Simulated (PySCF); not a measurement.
AsAt: from constants to spectrum

M06-L constants of AsAt, ³Σ⁻ (triplet), unpaired electrons π ↑↑ (As cc-pVDZ-PP with ECP10, At cc-pVDZ-PP with ECP60; scalar-relativistic core potentials (PySCF 2.14); masses 74.9216 and 209.9871 u):

| Property | Result |
| --- | --- |
| ωe | 216.5 cm⁻¹ |
| ωexe | 0.523 cm⁻¹ |
| Be | 0.044103 cm⁻¹ |
| αe | 0.000137 cm⁻¹ |
| D (centrifugal) | 7.32e-09 cm⁻¹ |
| De to As + At | 2.41 eV |

Task: Give the vibrational terms G(v) and spacings up to v = 6.

Result: G(v) = ωe(v+½) − ωexe(v+½)².

```csv
v,G(v) (cm⁻¹),G(v) − G(v−1),Bv (cm⁻¹)
0,108.1,,0.04403
1,323.6,215.5,0.04390
2,538.0,214.4,0.04376
3,751.3,213.4,0.04362
4,963.7,212.3,0.04349
5,1174.9,211.3,0.04335
6,1385.2,210.2,0.04321
```

Task: How well does the Morse estimate ωe²/(4ωexe) reproduce De, and what is D0?

Result: It gives 2.78 eV, 115 % of the computed De. D0 = De − G(0) = 2.41 − 0.01 = 2.40 eV.

Spin–orbit coupling is left out, which matters for elements this heavy, above all for dissociation energies. The state was picked by a PBE0 search and need not be the measured ground state.
